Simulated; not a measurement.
Kr IV, 33 electrons, occupied as [Ar] 3d10 4s2 4p3.

Method: Dirac Kohn-Sham, exchange-only LDA, spin-unpolarised, spherical densities, finite nucleus; open shells fill j = l - 1/2 first; Fermi nuclear charge, rms radius 4.1884 fm; computed with a radial shooting solver on a logarithmic mesh with Libxc functionals.

Energy parts (eV):
part                   energy
total              -75677.980
kinetic             77756.925
electron-nucleus  -181813.329
Hartree             30792.290
exchange            -2413.867

Orbitals (lengths in bohr, moments of r in powers of bohr; <r^-3> diverges for s and p1/2; r(90%) holds 90 % of the orbital's charge):
1s1/2: occ. 2; eigenvalue (eV) -14168.51; r(90%) 0.0743; <r> 0.04154; <r^2> 0.002324; small-component weight 1.70e-02
2s1/2: occ. 2; eigenvalue (eV) -1899.212; r(90%) 0.284; <r> 0.1835; <r^2> 0.03976; small-component weight 3.38e-03
2p1/2: occ. 2; eigenvalue (eV) -1721.585; r(90%) 0.258; <r> 0.1575; <r^2> 0.03044; small-component weight 3.38e-03
2p3/2: occ. 4; eigenvalue (eV) -1667.857; <r^-3> 1426; r(90%) 0.263; <r> 0.1615; <r^2> 0.03187; small-component weight 3.30e-03
3s1/2: occ. 2; eigenvalue (eV) -301.1033; r(90%) 0.790; <r> 0.5311; <r^2> 0.3244; small-component weight 8.29e-04
3p1/2: occ. 2; eigenvalue (eV) -238.3508; r(90%) 0.815; <r> 0.5338; <r^2> 0.3337; small-component weight 7.79e-04
3p3/2: occ. 4; eigenvalue (eV) -230.4171; <r^-3> 212.5; r(90%) 0.830; <r> 0.5444; <r^2> 0.3469; small-component weight 7.56e-04
3d3/2: occ. 4; eigenvalue (eV) -120.5513; <r^-3> 27.72; r(90%) 0.905; <r> 0.5522; <r^2> 0.3753; small-component weight 6.38e-04
3d5/2: occ. 6; eigenvalue (eV) -119.2421; <r^-3> 26.76; r(90%) 0.911; <r> 0.5560; <r^2> 0.3805; small-component weight 6.32e-04
4s1/2: occ. 2; eigenvalue (eV) -57.6349; r(90%) 2.14; <r> 1.468; <r^2> 2.440; small-component weight 1.54e-04
4p1/2: occ. 2; eigenvalue (eV) -42.5578; r(90%) 2.45; <r> 1.652; <r^2> 3.112; small-component weight 1.23e-04
4p3/2: occ. 1; eigenvalue (eV) -41.6574; <r^-3> 24.28; r(90%) 2.49; <r> 1.679; <r^2> 3.216; small-component weight 1.20e-04

The highest occupied level is 4p3/2 at -41.657 eV. Summed over all electrons, <r^2> = 21.08 bohr^2, which gives a Langevin (diamagnetic) susceptibility term of -16.7 x 10^-6 cm^3/mol. The density falls to 0.001 e/bohr^3 at r = 3.27 bohr.

The calculation behind this needed 0.13 s of wall time on one thread (processor not recorded).
